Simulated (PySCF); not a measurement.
## Yb(III) with different ligands

Computed with PySCF 2.14.0, PBE0, def2-SVP on the ligands, density fitting, scalar-relativistic core potentials, no spin-orbit coupling, vacuum. The metal has lcecp-1-SVP with ECP59. Each complex is relaxed within the symmetry of a template of the same shape. Distances are means of the shortest metal–ligand contacts, charges and spins Mulliken's; removal energies are rigid, with the ligand's formal charge and no counterpoise, so too large; for an anion taken off a cation in vacuum most of it is the attraction of opposite charges, and multiply charged cations can part far more cheaply with an electron moved from ligand to metal. lcecp potentials hold a fixed number of 4f electrons in the core, out of states, spins and gaps. Ligands: NC cyanide bound by N.

| complex | point group | M–first ligand (Å) | charge on M (e) | removal of one first-named ligand (eV) | strongest infrared band, degenerate modes summed (cm⁻¹) | unstable modes (below −25 cm⁻¹) |
| --- | --- | --- | --- | --- | --- | --- |
| [Yb(NH2)2]+ | C2v | 2.030 | 1.19 | 17.51 | 626 | 0 |
| [YbCl2]+ | C2v | 2.331 | 1.27 | 15.21 | 405 | 0 |
| [Yb(CN)2]+ | C2v | 2.205 | 1.56 | 14.08 | 2275 | 0 |
| [YbH2]+ | C2v | 1.872 | 1.18 | 16.15 | 1684 | 0 |
| [Yb(OH)2]+ | C2v | 1.915 | 1.38 | 18.13 | – | 0 |
| [YbBr2]+ | C2v | 2.479 | 1.24 | 14.12 | 275 | 0 |

Question: What does the calculation give for [Yb(NC)2]+?

Answer: point group: C2v, M–first ligand (Å): 2.058, charge on M (e): 1.56, removal of one first-named ligand (eV): 14.27, strongest infrared band, degenerate modes summed (cm⁻¹): 2061, unstable modes (below −25 cm⁻¹): 0.
```xyz
5

Yb    0.0000    0.0000   -0.5062
N     1.7150    0.0000    0.6308
C     2.7039    0.0000    1.3063
N    -1.7150    0.0000    0.6308
C    -2.7039    0.0000    1.3063
```

Moved off a saddle point of the template and relaxed again: [Yb(NH2)2]+. One start shape was tried for each, so a minimum needn't be the lowest isomer.

Time and hardware: 28 timed runs behind this (inputs of 3 to 7 atoms) took 0.2 to 68 s of wall time each (median 9.2 s), on 2 threads of various AMD EPYC and Arm Neoverse processors. The hosts were shared, so the times are rough.
